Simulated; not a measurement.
Mulliken charges of `CBOC=[Se]` from r2SCAN/def2-TZVPP (PBE0-D4/def2-TZVP geometry).

```
atom   x (Å)   y (Å)   z (Å)  charge (e)
  C1  -1.234  -0.460   0.338      -0.227
  B2   0.070   0.076   0.983       0.211
  O3   1.271   0.223   0.314      -0.217
  C4   1.528   0.350  -0.977       0.048
 Se5   0.604   1.263  -2.162      -0.148
  H6  -1.946   0.372   0.261       0.088
  H7  -1.122  -0.885  -0.659       0.066
  H8  -1.703  -1.191   1.004       0.076
  H9   0.155   0.346   2.145      -0.007
 H10   2.461  -0.145  -1.244       0.110
```

Task: By hand: the dipole of these point charges (1 e Å = 4.8032 D).

Result: Σ q r = (-0.102, -0.233, 0.240) e Å, of length 0.350 e Å = 1.68 D.

Task: How does the dipole of the full density compare? (Estimate.)

Result: the program gave: (-0.025, -0.269, 0.219) e Å, 1.67 D; the point charges give 1.01 times that, at 14° from its direction.

Point charges leave out the atoms' own dipoles, such as those of lone pairs, and Mulliken's split depends on the basis, so the close match here is no proof of good charges.

Wall times of runs on this molecule (10 atoms): PBE0-D4/def2-TZVPP single point, 3.2 s; PBE0-D4/def2-TZVP relaxation, 34 s. They ran on 4 threads of Intel Xeon Platinum 8175M. The hosts were shared, so the times are rough. The program was a development build.
